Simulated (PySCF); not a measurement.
Species: C2H4BF3 (charge -1 and doublet state).
Bonds: B1–C2, C2–C3, C3–F4, C3–F5, C3–F6. Hydrogens: H7, H8 on B1; H9, H10 on C2.

Computed, not measured: PySCF 2.14.0, PBE0-D3(BJ)/def2-SVP geometry optimisation, gas phase.

Q: What internal coordinates does the optimisation give?

A: 
```tsv
bond	length (Å)	order
B1–C2	1.625	single
C2–C3	1.494	single
C3–F4, C3–F6	1.346	single
C3–F5	1.372	single
B1–H7, B1–H8	1.231	single
C2–H9, C2–H10	1.106	single
```

Bonds in one row agree within 0.01 Å and their mean is given. Orders are formal, as drawn. A selection of angles:
```tsv
angle	degrees
C2–B1–H7	118.0
H7–B1–H8	118.7
B1–C2–C3	117.4
B1–C2–H9	111.6
C3–C2–H9	104.5
C3–C2–H10	104.6
H9–C2–H10	106.3
C2–C3–F4	113.7
F4–C3–F5	104.6
```

Dihedral angles: B1–C2–C3–F4 61° (synclinal).

The C–F distances run from 1.346 Å (C3–F4, drawn single) to 1.372 Å (C3–F5, drawn single), a spread of 0.026 Å. B1 (boron bonded to C and 2 H) has angles 118.7°, 118.0° and 117.7°, sum 354.4°, 0.18 Å off the plane of its three neighbours.

Point group: Cs (every atom within 0.08 Å of its image). Stationary, but not proved a minimum. ⟨S²⟩ = 0.754 (exact for a doublet: 0.75). Whether the extra electron is bound in the gas phase wasn't checked; a finite basis holds it in any case. Torsions: H–B1–C2–C3 77° and -76°.

One conformer stands for the species.

The PBE0-D3(BJ)/def2-SVP geometry optimisation behind this (10 atoms in its input) took 1.9 min on one thread (processor not recorded).
